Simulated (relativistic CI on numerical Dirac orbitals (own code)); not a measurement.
**Electric-dipole transitions in Fr73+**

Calculated at this level of theory: Dirac-Coulomb-Breit CI, separate exchange-only KLI orbitals for each configuration, model QED, unscaled Slater integrals (own radial code, finite nucleus).

Configuration list (outside the closed core [Ne]): 3s2.3p2, 3s2.3p.3d, 3s.3p3, 3s2.3d2, 3p4, 3s.3p2.3d, 3p2.3d2, 3s.3p.3d2, 3p3.3d, 3s2.3d.4s, 3s2.3d.4p, 3s2.3p.4s, 3s.3p.3d.4s, 3p3.4s, 3s.3p.3d.4p, 3s2.3p.4p. Levels of other configurations are missing.

```
λ vac (nm)                 Lower                  Upper   A (s⁻¹)  log gf  S velocity/length
    1.1211      3s2.3p2 3P_0 [1]    3s2.3p.3d 3D°_1 [7]  2.02e+13    0.06               1.02
    1.1239   3s2.3p.3d 3P°_2 [8]      3s2.3d2 3P_2 [72]  1.33e+13    0.10               0.99
    1.1240      3s2.3p2 3P_1 [2]   3s2.3p.3d 3P°_1 [23]  1.63e+13   -0.03               1.01
    1.1249   3s.3p2.3d 3D_2 [11]   3s.3p.3d2 3D°_2 [77]  1.79e+13    0.23               0.95
    1.1277   3s2.3p.3d 3F°_3 [9]      3s2.3d2 1G_4 [71]  1.36e+13    0.37               1.06
    1.1299      3s.3p3 3D°_1 [5]    3s.3p2.3d 3D_1 [44]  1.90e+13    0.04               1.01
    1.1311   3s.3p2.3d 3D_3 [12]   3s.3p.3d2 3F°_4 [97]  1.39e+13    0.38               1.02
    1.1338      3s.3p3 3P°_2 [4]    3s.3p2.3d 3D_2 [41]  1.34e+13    0.11               1.02
    1.1341   3s.3p2.3d 3F_2 [13]  3s.3p.3d2 3G°_3 [100]  1.11e+13    0.18               1.02
    1.1344      3s2.3p2 1D_2 [3]   3s2.3p.3d 3D°_2 [25]  1.61e+13    0.19               1.02
    1.1400   3s2.3p.3d 3F°_3 [9]      3s2.3d2 3F_3 [69]  1.10e+13    0.18               1.00
    1.1400   3s.3p2.3d 3D_3 [12]   3s.3p.3d2 5D°_3 [95]  1.26e+13    0.24               0.97
    1.1462      3s.3p3 3P°_2 [4]    3s.3p2.3d 3D_3 [38]  8.13e+12    0.05               1.04
    1.1463      3s2.3p2 1D_2 [3]   3s2.3p.3d 3F°_3 [22]  8.98e+12    0.09               1.03
    1.1580   3s2.3p.3d 3D°_1 [7]      3s2.3d2 3F_2 [46]  2.05e+13    0.31               1.04
    1.1783  3s2.3p.3d 3F°_4 [26]   3s.3p2.3d 3F_4 [141]  1.24e+13    0.37               1.01
    1.1866      3s2.3p2 1D_2 [3]      3s.3p3 3P°_1 [21]  1.06e+13   -0.17               0.98
    1.1873   3s2.3p.3d 3F°_2 [6]    3s.3p2.3d 3G_3 [40]  9.65e+12    0.15               1.06
    1.1896  3s2.3p.3d 3F°_3 [22]   3s.3p2.3d 3F_3 [127]  1.39e+13    0.31               1.01
    1.2175   3s2.3p.3d 3P°_2 [8]    3s.3p2.3d 3D_3 [56]  6.32e+12   -0.01               1.04
```

Terms are leading LS components. Brackets give the number of a level in order of energy, since labels repeat. The list gives strong lines, with weight on those to low levels, among the lowest 200 of 552 levels, so that lines to higher ones, which can be the strongest, are missing. Levels whose partners in the same complex of configurations lie outside the list can be far off, and so can their lines. Rates are taken at the computed energies, electric ones in the length gauge. A velocity-to-length ratio far from 1 marks an uncertain rate.

At this charge energies of transitions that change n are usually good to better than 1 %, and those within a shell (Δn = 0) to a few per cent.

Problem. From the table, what is the radiative lifetime of 3s2.3p.3d 3D°_1?

Solution. The listed rates from this level add up to about 2.02e+13 s⁻¹, 100 % of its decay; with all channels τ = 4.95e-14 s.

LS names give the leading component of a level, which can be under half, so a name can repeat, a term be missing and a line seem to break the LS rules.

Cost: the run behind this needed 0.75 s (wall time) on one thread (processor not recorded).
